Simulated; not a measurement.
Consider the substitution at a C–F bond: `F[CH2][ZnH]` + `O[SiH3]` → `[SiH3]O[CH2][ZnH]` + H–F.

Program: an electronic-structure code. Geometries: PBE0-D4/def2-TZVP. ΔE: electronic, gas phase. CCSD(T)/CBS is the MP2 limit (def2-TZVPP, def2-QZVPP) plus CCSD(T) − MP2 in def2-TZVPP, frozen cores. This one scheme is used for every species. Scalar relativity is left out up to krypton. Each species was taken in one conformer, which may not be the lowest.

`F[CH2][ZnH]`:

```xyz
6

F     1.534    0.090   -0.756
C     0.626    0.011    0.311
Zn   -1.210   -0.030   -0.408
H     0.809    0.874    0.960
H     0.876   -0.885    0.888
H    -2.635   -0.061   -0.995
```

`O[SiH3]`:

Z-matrix (Å, degrees):
```
Si
O 1 1.648
H 1 1.489 2 111.7
H 1 1.489 2 111.7 3 120.9
H 1 1.481 2 105.9 3 -119.6
H 2 0.957 1 117.9 3 -60.5
```

`[SiH3]O[CH2][ZnH]`:

Cartesian coordinates in Å:
```
Si 1.157 0.760 -1.120
O 0.523 0.181 0.281
C -0.781 -0.420 0.275
Zn -1.181 -0.967 2.121
H 2.494 1.311 -0.793
H 0.287 1.825 -1.695
H 1.281 -0.326 -2.134
H -0.797 -1.278 -0.412
H -1.525 0.295 -0.103
H -1.460 -1.382 3.580
```

H–F:

Z-matrix (Å, degrees):
```
F
H 1 0.920
```

| species | HF/def2-QZVPP energy (Eh) |
| --- | --- |
| `F[CH2][ZnH]` | -1916.91418 |
| `O[SiH3]` | -366.22391 |
| `[SiH3]O[CH2][ZnH]` | -2183.06349 |
| H–F | -100.07004 |

(1) Work out ΔE.

Largest T1 diagnostic among the species: 0.014.

Results:

(1) ΔE = (-2183.06349) + (-100.07004) − (-1916.91418) − (-366.22391) = 0.00456 Eh = +12.0 kJ/mol. CCSD(T)/CBS gives -6.1 kJ/mol.

Leaving LDA and LC-ωPBE aside and taking each functional with its dispersion term where it has one, the values, not all of them listed here, spread over 9.9 kJ/mol, from PBE-QIDH to B97M-V. LDA lies −8.9 kJ/mol from PBE without D4. The D4 term adds −8.9 kJ/mol with B3LYP and −5.0 kJ/mol with PBE0; it sums over pairs of atoms, weighted by their polarisabilities, and B3LYP, whose exchange is more repulsive, gets the larger term.

B3LYP here is the variant with VWN-RPA as its local correlation; programs differ in this.

Wall times of runs on species here (2 to 10 atoms): CCSD(T)/def2-QZVPP single point, 0.75 s on 2 threads; PBE0-D4/def2-TZVPP single point (4 runs), 0.15 to 3 s each on 2 to 4 threads; CCSD(T)/def2-TZVPP single point (2 runs), 0.25 to 5.5 s each on 2 threads; MP2/def2-QZVPP single point, 4.3 s on 2 threads; PBE0-D4/def2-TZVP relaxation (4 runs), 0.76 to 26 s each on 2 to 4 threads; PBE0-D4/def2-TZVP vibrational analysis (4 runs), 1.2 s to 2.2 min each on 2 to 4 threads. They ran on Arm Neoverse V2 or Intel Xeon Platinum 8175M (where recorded). Some hosts were shared with other jobs. The program was a development build.
